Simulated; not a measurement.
Computed order of ionisation of curium. At each step one electron was removed from each of the four highest sub-shells of the ion before, moves of one valence electron (up to charge 6) and the configuration listed by NIST were tried, and the lowest configuration was kept. Calculated with a radial shooting solver on a logarithmic mesh with Libxc functionals: Dirac Kohn-Sham, relativistic LDA (MacDonald-Vosko exchange, VWN5 correlation), spin-unpolarised, spherical densities, finite nucleus; Fermi nuclear charge, rms radius of each element as measured or else 0.836 A^(1/3) + 0.57 fm. Sub-shells are occupied by j as written (lower j first in brackets).

| species | lowest configuration found | NIST configuration | margin to the next tried (eV) | IE (eV) | NIST IE (eV) | kind |
|---|---|---|---|---|---|---|
| Cm | [Rn] 5f(5/2: 6, 7/2: 2) 7s2 | [Rn] 5f(5/2: 6, 7/2: 1) 6d(3/2: 1, 5/2: 0) 7s2 lies 2.149 eV higher | 2.149 | 6.667 | 5.992 | exp. |
| Cm+ | [Rn] 5f(5/2: 6, 7/2: 2) 7s1 | [Rn] 5f(5/2: 6, 7/2: 1) 7s2 lies 1.263 eV higher | 1.263 | 12.203 | 12.4 | semi-emp. |
| Cm2+ | [Rn] 5f(5/2: 6, 7/2: 2) | same | 2.830 | 22.927 | 20.1 | semi-emp. |
| Cm3+ | [Rn] 5f(5/2: 6, 7/2: 1) | same | 1.422 | 37.463 | 37.7 | semi-emp. |
| Cm4+ | [Rn] 5f(5/2: 6, 7/2: 0) | same | 1.529 | 55.060 | 51 | theory |
| Cm5+ | [Rn] 5f(5/2: 5, 7/2: 0) | same | 11.379 | 72.442 | 69 | theory |
| Cm6+ | [Rn] 5f(5/2: 4, 7/2: 0) | same | 8.499 | 90.884 | 97 | theory |
| Cm7+ | [Rn] 5f(5/2: 3, 7/2: 0) | differs (not computed) | 5.291 | 110.29 | 112 | theory |
| Cm8+ | [Rn] 5f(5/2: 2, 7/2: 0) | differs (not computed) | 1.788 | 128.59 | 128 | theory |
| Cm9+ | [Hg] 5f(5/2: 2, 7/2: 0) 6p(1/2: 2, 3/2: 3) | differs (not computed) | 1.981 | 143.73 | 144 | theory |
| Cm10+ | [Hg] 5f(5/2: 2, 7/2: 0) 6p(1/2: 2, 3/2: 2) | differs (not computed) | 3.939 | 159.17 | 167 | theory |
| Cm11+ | [Hg] 5f(5/2: 2, 7/2: 0) 6p(1/2: 2, 3/2: 1) | differs (not computed) | 6.025 | 174.87 | 190 | theory |
| Cm12+ | [Hg] 5f(5/2: 2, 7/2: 0) 6p(1/2: 2, 3/2: 0) | same | 8.254 | 201.44 | 213 | theory |
| Cm13+ | [Hg] 5f(5/2: 1, 7/2: 0) 6p(1/2: 2, 3/2: 0) | same | 10.061 | 224.66 | 235 | theory |

Reference values: NIST Atomic Spectra Database (exp. = measured, semi-emp. = semi-empirical, theory = theoretical value adopted there). Spin polarisation and multiplet splitting are left out, so open shells lie too high by an amount that depends on their filling.

Beside tabulated values, note that spin-unpolarised runs miss the spin-polarisation part of the exchange energy of open shells.

Cost: 15 timed runs behind this took 0.17 to 0.2 s of wall time each (median 0.18 s), on one thread (processor not recorded).
